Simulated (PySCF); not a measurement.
# How the electrostatic solvation energy scales with the dielectric constant

System: C2H6BNO (SMILES C=CB(N)O), singlet, geometry from GFN2-xTB. Level: PySCF with PBE0/6-31G. Sums are taken with unrounded values, so a last digit can differ.

IEF-PCM at a fixed geometry gives E(solvent) - E(gas) = -9.02 kcal/mol in acetonitrile (ε = 35.688). Other solvents: 2-propanol (ε = 19.264), n-hexane (ε = 1.8819).

**Question.** Estimate the other solvents by scaling with f(ε) = (ε - 1)/(2ε + 1) (Onsager, for a dipole).

**Answer.** f = 0.4793 for acetonitrile; each estimate is -9.02 × f(ε)/0.4793.
| solvent | f(ε) | estimate (kcal/mol) | IEF-PCM run (kcal/mol) |
|---|---|---|---|
| 2-propanol | 0.4621 | -8.69 | -8.63 |
| n-hexane | 0.1851 | -3.48 | -3.14 |
The scaling leaves out higher multipoles, the cavity's shape and the solute's polarisation. Cavity and dispersion terms are in neither column.
